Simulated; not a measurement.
Input (B3LYP-D3(BJ)/def2-TZVP):

Input:
```yaml
crystal:
  periodic: [false, false, false]
  atoms:
    - {symbol: C, position_ang: [0.23788221, -0.03848496, 0.02013761]}
    - {symbol: H, position_ang: [0.86412856, 0.62028873, 0.60309442]}
    - {symbol: H, position_ang: [0.86810348, -0.59714478, -0.67478049]}
    - {symbol: Li, position_ang: [-0.95785995, 1.16999805, -1.14011331]}
    - {symbol: Li, position_ang: [-0.91645143, -1.16938007, 1.17966928]}
basis:
  gaussian:
    orbitals: def2-TZVP
hamiltonian:
  xc: b3lyp
  dispersion: d3bj
magnetization: {spin_polarized: true, initial_magnetization: 2}
relax: {f_tol: 0.002, max_steps: 150}
```

Output:

```
Functional definition: B3LYP
integrals: 0.01 GiB planned
526 factors; their error is unknown
mean field: 0.18 GiB planned
mean field evaluation 1: about -1469.7387 eV, gradient 3.6e1 eV
mean field evaluation 2: about -1446.8008 eV, gradient 5.6e1 eV
mean field evaluation 4: about -1476.9077 eV, gradient 1.5e0 eV
mean field evaluation 8: about -1476.9383 eV, gradient 4.8e-2 eV
mean field evaluation 16: about -1476.9321 eV, gradient 1.2e-4 eV
mean field -1476.93214431 eV, -54.2762552028 hartree, gradient 4.0e-5 eV, S^2 2.004038; 3 other end points of the search recorded, 0 dependent functions left out
the calculation of the forces begins
reference -1476.93236803 eV, -54.2762634244 hartree; 8, 6 occupied and 63, 65 virtual orbitals, 526 factors
relax step   1: F+E_penalty+E_count = -1477.05708159 eV  Δ(F+E_penalty+E_count) = +0.000e0 eV  max|allowed force component| = 6.581e-1 eV/Å  Δτ_max = 0.0000 Å  (78 SCF iters, accepted)
these checks for a lower state are left out or cut short: starts, cluster_reference, orbital_swaps, neighbouring_geometries, increment
integrals: 0.01 GiB planned
526 factors; their error is unknown
mean field: 0.18 GiB planned
mean field evaluation 32: about -1477.1429 eV, gradient 1.4e-1 eV
mean field -1477.13862080 eV, -54.2838430737 hartree, gradient 3.0e-5 eV, S^2 2.003828; 1 other end points of the search recorded, 0 dependent functions left out
the calculation of the forces begins
reference -1477.13884917 eV, -54.2838514665 hartree; 8, 6 occupied and 63, 65 virtual orbitals, 526 factors
relax step   2: F+E_penalty+E_count = -1477.26480502 eV  Δ(F+E_penalty+E_count) = -2.077e-1 eV  max|allowed force component| = 2.662e-1 eV/Å  Δτ_max = 0.1950 Å  (54 SCF iters, accepted)
these checks for a lower state are left out or cut short: starts, cluster_reference, orbital_swaps, neighbouring_geometries, increment
integrals: 0.01 GiB planned
526 factors; their error is unknown
mean field: 0.18 GiB planned
mean field -1477.28814525 eV, -54.2893379961 hartree, gradient 1.6e-5 eV, S^2 2.003665; 0 other end points of the search recorded, 0 dependent functions left out
the calculation of the forces begins
reference -1477.28838189 eV, -54.2893466925 hartree; 8, 6 occupied and 63, 65 virtual orbitals, 526 factors
relax step   3: F+E_penalty+E_count = -1477.41513052 eV  Δ(F+E_penalty+E_count) = -1.503e-1 eV  max|allowed force component| = 1.456e-1 eV/Å  Δτ_max = 0.1951 Å  (32 SCF iters, accepted)
these checks for a lower state are left out or cut short: starts, cluster_reference, orbital_swaps, neighbouring_geometries, increment
integrals: 0.01 GiB planned
526 factors; their error is unknown
mean field: 0.18 GiB planned
mean field -1477.30075407 eV, -54.2898013616 hartree, gradient 2.1e-5 eV, S^2 2.003571; 0 other end points of the search recorded, 0 dependent functions left out
the calculation of the forces begins
reference -1477.30099948 eV, -54.2898103805 hartree; 8, 6 occupied and 63, 65 virtual orbitals, 526 factors
relax step   4: F+E_penalty+E_count = -1477.42752137 eV  Δ(F+E_penalty+E_count) = -1.239e-2 eV  max|allowed force component| = 1.595e-1 eV/Å  Δτ_max = 0.1950 Å  (32 SCF iters, accepted)
these checks for a lower state are left out or cut short: starts, cluster_reference, orbital_swaps, neighbouring_geometries, increment
integrals: 0.01 GiB planned
526 factors; their error is unknown
mean field: 0.18 GiB planned
mean field evaluation 64: about -1477.3213 eV, gradient 1.7e-5 eV
mean field -1477.32129730 eV, -54.2905563113 hartree, gradient 1.7e-5 eV, S^2 2.003597; 0 other end points of the search recorded, 0 dependent functions left out
the calculation of the forces begins
reference -1477.32153973 eV, -54.2905652207 hartree; 8, 6 occupied and 63, 65 virtual orbitals, 526 factors
relax step   5: F+E_penalty+E_count = -1477.44828198 eV  Δ(F+E_penalty+E_count) = -2.076e-2 eV  max|allowed force component| = 3.325e-2 eV/Å  Δτ_max = 0.0887 Å  (31 SCF iters, accepted)
these checks for a lower state are left out or cut short: starts, cluster_reference, orbital_swaps, neighbouring_geometries, increment
integrals: 0.01 GiB planned
526 factors; their error is unknown
[...]
relax step  22: F+E_penalty+E_count = -1477.44874910 eV  Δ(F+E_penalty+E_count) = -3.138e-5 eV  max|allowed force component| = 3.478e-2 eV/Å  Δτ_max = 0.0025 Å  (26 SCF iters, accepted)
these checks for a lower state are left out or cut short: starts, cluster_reference, orbital_swaps, neighbouring_geometries, increment
integrals: 0.01 GiB planned
526 factors; their error is unknown
mean field: 0.18 GiB planned
mean field -1477.32191521 eV, -54.2905790191 hartree, gradient 8.1e-6 eV, S^2 2.003585; 0 other end points of the search recorded, 0 dependent functions left out
the calculation of the forces begins
reference -1477.32215780 eV, -54.2905879342 hartree; 8, 6 occupied and 63, 65 virtual orbitals, 526 factors
relax step  23: F+E_penalty+E_count = -1477.44878592 eV  Δ(F+E_penalty+E_count) = -3.682e-5 eV  max|allowed force component| = 2.745e-3 eV/Å  Δτ_max = 0.0057 Å  (26 SCF iters, accepted)
these checks for a lower state are left out or cut short: starts, cluster_reference, orbital_swaps, neighbouring_geometries, increment
integrals: 0.01 GiB planned
526 factors; their error is unknown
mean field: 0.18 GiB planned
mean field -1477.32195745 eV, -54.2905805717 hartree, gradient 1.0e-5 eV, S^2 2.003582; 0 other end points of the search recorded, 0 dependent functions left out
the calculation of the forces begins
reference -1477.32219995 eV, -54.2905894833 hartree; 8, 6 occupied and 63, 65 virtual orbitals, 526 factors
relax step  24: F+E_penalty+E_count = -1477.44881494 eV  Δ(F+E_penalty+E_count) = -2.903e-5 eV  max|allowed force component| = 5.842e-3 eV/Å  Δτ_max = 0.0211 Å  (30 SCF iters, accepted)
these checks for a lower state are left out or cut short: starts, cluster_reference, orbital_swaps, neighbouring_geometries, increment
integrals: 0.01 GiB planned
526 factors; their error is unknown
mean field: 0.18 GiB planned
mean field evaluation 192: about -1477.3052 eV, gradient 1.4e0 eV
mean field -1477.32186386 eV, -54.2905771320 hartree, gradient 1.8e-5 eV, S^2 2.003575; 0 other end points of the search recorded, 0 dependent functions left out
the calculation of the forces begins
reference -1477.32210610 eV, -54.2905860341 hartree; 8, 6 occupied and 63, 65 virtual orbitals, 526 factors
relax step  25: F+E_penalty+E_count = -1477.44864441 eV  Δ(F+E_penalty+E_count) = +1.705e-4 eV  max|allowed force component| = 6.447e-2 eV/Å  Δτ_max = 0.0621 Å  (30 SCF iters, rejected (line search))
these checks for a lower state are left out or cut short: starts, cluster_reference, orbital_swaps, neighbouring_geometries, increment
integrals: 0.01 GiB planned
526 factors; their error is unknown
mean field: 0.18 GiB planned
mean field -1477.32199537 eV, -54.2905819650 hartree, gradient 1.0e-5 eV, S^2 2.003578; 0 other end points of the search recorded, 0 dependent functions left out
the calculation of the forces begins
reference -1477.32223779 eV, -54.2905908737 hartree; 8, 6 occupied and 63, 65 virtual orbitals, 526 factors
relax step  26: F+E_penalty+E_count = -1477.44883974 eV  Δ(F+E_penalty+E_count) = -2.479e-5 eV  max|allowed force component| = 8.815e-3 eV/Å  Δτ_max = 0.0177 Å  (31 SCF iters, accepted)
these checks for a lower state are left out or cut short: starts, cluster_reference, orbital_swaps, neighbouring_geometries, increment
integrals: 0.01 GiB planned
526 factors; their error is unknown
mean field: 0.18 GiB planned
mean field -1477.32202918 eV, -54.2905832074 hartree, gradient 1.1e-5 eV, S^2 2.003572; 0 other end points of the search recorded, 0 dependent functions left out
the calculation of the forces begins
reference -1477.32227143 eV, -54.2905921099 hartree; 8, 6 occupied and 63, 65 virtual orbitals, 526 factors
relax step  27: F+E_penalty+E_count = -1477.44884242 eV  Δ(F+E_penalty+E_count) = -2.680e-6 eV  max|allowed force component| = 2.360e-2 eV/Å  Δτ_max = 0.0350 Å  (30 SCF iters, accepted)
these checks for a lower state are left out or cut short: starts, cluster_reference, orbital_swaps, neighbouring_geometries, increment
integrals: 0.01 GiB planned
526 factors; their error is unknown
mean field: 0.18 GiB planned
mean field -1477.32204869 eV, -54.2905839244 hartree, gradient 1.2e-5 eV, S^2 2.003571; 0 other end points of the search recorded, 0 dependent functions left out
the calculation of the forces begins
reference -1477.32229097 eV, -54.2905928280 hartree; 8, 6 occupied and 63, 65 virtual orbitals, 526 factors
relax step  28: F+E_penalty+E_count = -1477.44886579 eV  Δ(F+E_penalty+E_count) = -2.337e-5 eV  max|allowed force component| = 1.037e-2 eV/Å  Δτ_max = 0.0057 Å  (25 SCF iters, accepted)
these checks for a lower state are left out or cut short: starts, cluster_reference, orbital_swaps, neighbouring_geometries, increment
integrals: 0.01 GiB planned
526 factors; their error is unknown
mean field: 0.18 GiB planned
mean field evaluation 224: about -1477.3220 eV, gradient 2.2e-5 eV
mean field -1477.32203445 eV, -54.2905834010 hartree, gradient 2.2e-5 eV, S^2 2.003570; 0 other end points of the search recorded, 0 dependent functions left out
the calculation of the forces begins
reference -1477.32227669 eV, -54.2905923033 hartree; 8, 6 occupied and 63, 65 virtual orbitals, 526 factors
relax step  29: F+E_penalty+E_count = -1477.44886433 eV  Δ(F+E_penalty+E_count) = +1.454e-6 eV  max|allowed force component| = 5.611e-3 eV/Å  Δτ_max = 0.0019 Å  (25 SCF iters, rejected (line search))
these checks for a lower state are left out or cut short: starts, cluster_reference, orbital_swaps, neighbouring_geometries, increment
integrals: 0.01 GiB planned
526 factors; their error is unknown
mean field: 0.18 GiB planned
mean field -1477.32204008 eV, -54.2905836082 hartree, gradient 1.4e-5 eV, S^2 2.003570; 0 other end points of the search recorded, 0 dependent functions left out
the calculation of the forces begins
reference -1477.32228233 eV, -54.2905925106 hartree; 8, 6 occupied and 63, 65 virtual orbitals, 526 factors
relax step  30: F+E_penalty+E_count = -1477.44887000 eV  Δ(F+E_penalty+E_count) = -4.214e-6 eV  max|allowed force component| = 2.268e-3 eV/Å  Δτ_max = 0.0009 Å  (24 SCF iters, accepted)
these checks for a lower state are left out or cut short: starts, cluster_reference, orbital_swaps, neighbouring_geometries, increment
integrals: 0.01 GiB planned
526 factors; their error is unknown
mean field: 0.18 GiB planned
mean field -1477.32204461 eV, -54.2905837746 hartree, gradient 2.3e-5 eV, S^2 2.003570; 0 other end points of the search recorded, 0 dependent functions left out
the calculation of the forces begins
reference -1477.32228685 eV, -54.2905926768 hartree; 8, 6 occupied and 63, 65 virtual orbitals, 526 factors
relax step  31: F+E_penalty+E_count = -1477.44887129 eV  Δ(F+E_penalty+E_count) = -1.294e-6 eV  max|allowed force component| = 1.862e-4 eV/Å  Δτ_max = 0.0018 Å  (25 SCF iters, accepted)
these checks for a lower state are left out or cut short: starts, cluster_reference, orbital_swaps, neighbouring_geometries, increment
integrals: 0.01 GiB planned
526 factors; their error is unknown
mean field: 0.18 GiB planned
mean field -1477.32205508 eV, -54.2905841592 hartree, gradient 1.3e-5 eV, S^2 2.003568; 0 other end points of the search recorded, 0 dependent functions left out
the calculation of the forces begins
reference -1477.32229728 eV, -54.2905930598 hartree; 8, 6 occupied and 63, 65 virtual orbitals, 526 factors
relax step  32: F+E_penalty+E_count = -1477.44887401 eV  Δ(F+E_penalty+E_count) = -2.720e-6 eV  max|allowed force component| = 2.009e-3 eV/Å  Δτ_max = 0.0077 Å  (25 SCF iters, accepted)
these checks for a lower state are left out or cut short: starts, cluster_reference, orbital_swaps, neighbouring_geometries, increment
integrals: 0.01 GiB planned
526 factors; their error is unknown
mean field: 0.18 GiB planned
mean field -1477.32206206 eV, -54.2905844160 hartree, gradient 2.6e-5 eV, S^2 2.003566; 0 other end points of the search recorded, 0 dependent functions left out
the calculation of the forces begins
reference -1477.32230422 eV, -54.2905933150 hartree; 8, 6 occupied and 63, 65 virtual orbitals, 526 factors
relax step  33: F+E_penalty+E_count = -1477.44887498 eV  Δ(F+E_penalty+E_count) = -9.679e-7 eV  max|allowed force component| = 2.290e-3 eV/Å  Δτ_max = 0.0068 Å  (25 SCF iters, accepted)
these checks for a lower state are left out or cut short: starts, cluster_reference, orbital_swaps, neighbouring_geometries, increment
integrals: 0.01 GiB planned
526 factors; their error is unknown
mean field: 0.18 GiB planned
mean field -1477.32206196 eV, -54.2905844122 hartree, gradient 1.6e-5 eV, S^2 2.003565; 0 other end points of the search recorded, 0 dependent functions left out
the calculation of the forces begins
reference -1477.32230411 eV, -54.2905933109 hartree; 8, 6 occupied and 63, 65 virtual orbitals, 526 factors
relax step  34: F+E_penalty+E_count = -1477.44887519 eV  Δ(F+E_penalty+E_count) = -2.064e-7 eV  max|allowed force component| = 8.634e-4 eV/Å  Δτ_max = 0.0009 Å  (23 SCF iters, accepted)
integrals: 0.01 GiB planned
526 factors; their error is unknown
mean field: 0.18 GiB planned
mean field evaluation 256: about -1477.3221 eV, gradient 1.5e-5 eV
mean field -1477.32206196 eV, -54.2905844122 hartree, gradient 1.5e-5 eV, S^2 2.003565; 1 other end points of the search recorded, 0 dependent functions left out
the calculation of the forces begins
reference -1477.32230411 eV, -54.2905933109 hartree; 8, 6 occupied and 63, 65 virtual orbitals, 526 factors
Total energy: -1477.44911734 eV, -54.2952536111 hartree
Atom 0 at     0.402349    -0.001290    -0.010893 Å, force     0.000863    -0.000058     0.000267 eV/Å
Atom 1 at     1.085492     0.435089     0.733496 Å, force    -0.000574     0.000006    -0.000152 eV/Å
Atom 2 at     1.055687    -0.432189    -0.784634 Å, force    -0.000380     0.000033    -0.000140 eV/Å
Atom 3 at    -1.248702     0.765387    -0.951311 Å, force     0.000100    -0.000037     0.000062 eV/Å
Atom 4 at    -1.199023    -0.781721     1.001350 Å, force    -0.000010     0.000055    -0.000037 eV/Å
Dipole moment:     0.144823     0.000597    -0.003203 e Å
```
